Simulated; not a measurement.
Ideal-gas functions of `Brc1cccs1` at 600 K and 1 bar, from a frequency run at PBE0-D4/def2-TZVP.

Molar mass 163.04 g/mol, point group Cs (symmetry number 1), electronic degeneracy 1, moments of inertia 92.504, 443.886, 536.39 u Å². Harmonic wavenumbers (cm⁻¹, unscaled): 193, 214, 342, 476, 573, 655, 705, 765, 839, 872, 916, 1005, 1082, 1104, 1251, 1385, 1466, 1572, 3227, 3246, 3267.

Use S(trans) = R[1.5 ln M + 2.5 ln T − 1.1517]; rotational temperatures θ = 24.2544 K / I; S(rot) = R[ln(√π/σ · √(T³/θAθBθC)) + 1.5]; for each mode x = 1.438777 ν̃/T, S = R[x/(eˣ − 1) − ln(1 − e⁻ˣ)] and H = RT x/(eˣ − 1); 1 cm⁻¹ = 0.0119627 kJ/mol; R = 8.31446 J/(mol·K).

Q: By hand: the entropy, in J/(mol·K).

A: Translation 186.9. Rotation: θ = 0.2622, 0.0546, 0.0452 K, giving 127.5. Vibration, mode by mode: 14.79, 13.95, 10.19, 7.65, 6.30, 5.37, 4.87, 4.35, 3.78, 3.55, 3.26, 2.76, 2.39, 2.29, 1.73, 1.34, 1.15, 0.93, 0.03, 0.03, 0.03, in all 90.7. Electronic 0.0. Sum 405.1 J/(mol·K).

Q: By hand: H − E and G − E in kJ/mol, counted from the electronic energy.

A: Zero-point energy ½ × 25155 × 0.0119627 = 150.5; thermal vibration 31.7; translation, rotation and pV give 4 RT = 20.0. H − E = 202.2 kJ/mol, and G − E = 202.2 − 600 × 405.1/1000 = -40.9 kJ/mol.

Vibration gives 22 % of the entropy.

Wall times of runs on this molecule (9 atoms): PBE0-D4/def2-TZVP relaxation, 46 s; PBE0-D4/def2-TZVP vibrational analysis, 4.5 min. They ran on 4 threads of Arm Neoverse V1. The hosts were shared with other jobs. The program was a development build.
